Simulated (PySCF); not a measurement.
## Bonding in `C=C(/C=C/F)C(F)(F)F`

Compound: C₅H₄F₄.
Numbering: `[CH2:1]=[C:2](/[CH:3]=[CH:4]/[F:5])[C:6]([F:7])([F:8])[F:9]` (hydrogens: H10, H11 on C1; H12 on C3; H13 on C4)

Geometry (GFN2-xTB, Å), atoms numbered from 1 in this order:
```xyz
13
C5H4F4 angstrom
C     -0.823   -1.715   -0.047
C     -0.290   -0.494    0.005
C      1.063   -0.199   -0.426
C      1.641    0.998   -0.397
F      2.897    1.149   -0.823
C     -1.109    0.659    0.533
F     -1.264    1.635   -0.380
F     -0.541    1.239    1.606
F     -2.340    0.299    0.910
H     -0.255   -2.547   -0.421
H     -1.829   -1.914    0.279
H      1.628   -1.039   -0.802
H      1.218    1.931   -0.055
```

Bond orders from the PBE0/pcSseg-1 density (PySCF). Geometry: GFN2-xTB, one conformer, isolated molecule.

Q: Where do the orders between heavy atoms depart from those drawn in the SMILES?

A: The largest departure is 0.192, at C3–C4 (drawn double, 1.808).

Q: Give the Mayer order of every bond between heavy atoms, beside its length.

A: 
```
 bond  drawn as  length (Å)  Mayer order
C1–C2    double       1.333        1.899
C2–C3    single       1.450        1.039
C3–C4    double       1.329        1.808
C4–F5    single       1.334        0.941
C2–C6    single       1.510        0.979
C6–F7    single       1.346        0.975
C6–F8    single       1.346        0.975
C6–F9    single       1.337        0.997
```

By pair of heavy elements: C–C: lowest C2–C6 (0.979, 1.510 Å), highest C1–C2 (1.899, 1.333 Å); in 1 of the 6 pairs the longer bond (by over 0.003 Å) has the higher order (by 0.02 or more). C–F: lowest C4–F5 (0.941, 1.334 Å), highest C6–F9 (0.997, 1.337 Å); in 3 of the 6 pairs the longer bond (by over 0.003 Å) has the higher order (by 0.02 or more).

Q: And the bonds to hydrogen?

A: C–H: 0.93 to 0.96 (4 bonds).

Q: Sum the orders of all bonds at each heavy atom with more than one neighbour and set the sums beside the valence in the SMILES.

A: C1 3.776 (drawn 4), C2 3.917 (drawn 4), C3 3.798 (drawn 4), C4 3.707 (drawn 4), C6 3.926 (drawn 4). Orders between atoms that aren't bonded are not in these sums.

For a closed shell the Mayer order of atoms A and B is Σ (PS)μν (PS)νμ over the basis functions μ on A and ν on B, with P the density and S the overlap matrix.

Timing: the PBE0/pcSseg-1 NMR shielding run behind this (13 atoms in its input) needed 33 s of wall time on one thread (processor not recorded).
